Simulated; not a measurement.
Stepwise reaction of `C[O][Ga]([O]C)[O]C` with hydrogen, as a gas-phase model of exchange steps in deposition or etching. ΔE in kJ/mol; ΔG adds harmonic PBE0-D4 terms to CCSD(T)/CBS, at 1 bar.

Gas-phase electronic energies from the program, PBE0-D4/def2-TZVP geometries. CBS: MP2 limit from def2 TZ/QZ plus the TZ coupled-cluster correction, frozen cores. This one scheme is used for every species. Functionals use def2-TZVPP. B3LYP here is the variant with VWN-RPA as its local correlation; programs differ in this. For Ga outer-core shells are correlated without core-valence functions, which leaves a few kJ/mol of doubt a bond. Scalar relativity is left out up to krypton. One conformer a species, not always the lowest.

| step | reaction | PBE-D4 | B3LYP-D4 | ωB97M-V | CCSD(T)/CBS | ΔG(400 K) |
| --- | --- | --- | --- | --- | --- | --- |
| 1 | `C[O][Ga]([O]C)[O]C` + H₂ → `C[O][GaH][O]C` + CH₃OH | 17.5 | 22.5 | 18.0 | 25.4 | 25.9 |
| 3 | `C[O][GaH2]` + H₂ → `[GaH3]` + CH₃OH | 53.2 | 53.1 | 47.2 | 54.0 | 55.4 |

Task: Give the row of step 2, `C[O][GaH][O]C` + H₂ → `C[O][GaH2]` + CH₃OH. (Estimate.)

Result: The calculation gave: 
```
step                                     reaction  PBE-D4  B3LYP-D4  ωB97M-V  CCSD(T)/CBS  ΔG(400 K)
   2  `C[O][GaH][O]C` + H₂ → `C[O][GaH2]` + CH₃OH    37.3      40.6     36.3         42.9       42.1
```

Task: By hand: ΔE of the 3 steps together at CCSD(T)/CBS.

Result: (25.4) + (42.9) + (54.0) = 122.3 kJ/mol, or 40.8 kJ/mol a step.

In ΔE each step is higher than the one before. All are uphill at CCSD(T)/CBS. ΔG lies between 25.9 and 55.4 kJ/mol a step. PBE-D4 differs from CCSD(T)/CBS by -7.9 to -0.8 kJ/mol a step. Isolated molecules leave out the surface, adducts and barriers. Largest T1 diagnostic: 0.015.

Wall-clock times of runs on species here (2 to 16 atoms): PBE-D4/def2-TZVPP single point (6 runs), 0.1 to 7.5 s each on 2 to 4 threads, plus one NVIDIA H100 GPU for one of the runs; PBE0-D4/def2-TZVP vibrational analysis (6 runs), 0.15 s to 3.3 min each on 2 to 4 threads, plus one NVIDIA H100 GPU for one of the runs. They ran on AMD EPYC 7R13 or Arm Neoverse V2 (where recorded). Some hosts and some GPUs were shared, and the program was a development build.
